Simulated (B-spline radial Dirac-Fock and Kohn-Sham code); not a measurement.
The computed values come from a radial B-spline solver: the Dirac equation of a negative muon with reduced mass in the field of a spherical finite nucleus, with the Uehling potential to all orders; nuclear polarisation, deformation, hyperfine structure, self-energy, higher-order vacuum polarisation, relativistic recoil and electron screening are left out. The nuclear charge is a Fermi distribution (skin thickness 2.3 fm).

**Question.** A muonic atom of atomic mass 209.99 u emits these computed lines: 2p3/2 → 1s1/2 6181 keV, 3d5/2 → 2p3/2 2664 keV, 4f7/2 → 3d5/2 1009 keV, 5g9/2 → 4f7/2 464.0 keV. Which element is it, and what rms charge radius was used?

**Answer.** Astatine (Z = 85, nuclide ²¹⁰At); the high transitions hardly feel the nucleus and fix Z. The 2p → 1s line lies 11380 keV below the value for a point nucleus without QED, which for this nuclear model gives a radius near 5.54 fm (5.5391 fm was used).
